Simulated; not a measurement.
Input:

Input:
```yaml
crystal:
  periodic: [false, false, false]
  atoms:
    - {symbol: Mo, position_ang: [0.03588077, 0.00549569, -0.01569460]}
    - {symbol: H, position_ang: [0.59486821, 1.34707647, -0.91156705]}
    - {symbol: H, position_ang: [-1.08243963, 0.38152883, 1.14278402]}
    - {symbol: H, position_ang: [0.70194908, -0.19917407, 1.51545109]}
    - {symbol: H, position_ang: [-1.57088985, -0.32611548, -0.22169543]}
    - {symbol: H, position_ang: [-0.15048024, -1.43413462, -0.86579930]}
basis:
  gaussian:
    orbitals: def2-TZVP
hamiltonian:
  xc: {name: wB97X-V}
magnetization: {spin_polarized: true, initial_magnetization: 1}
relax: {f_tol: 0.003, max_steps: 100}
```

Task: What final total energy does it print?

Result: -71.02588 Eh (wB97X-V/def2-TZVP). The basis has 70 functions.
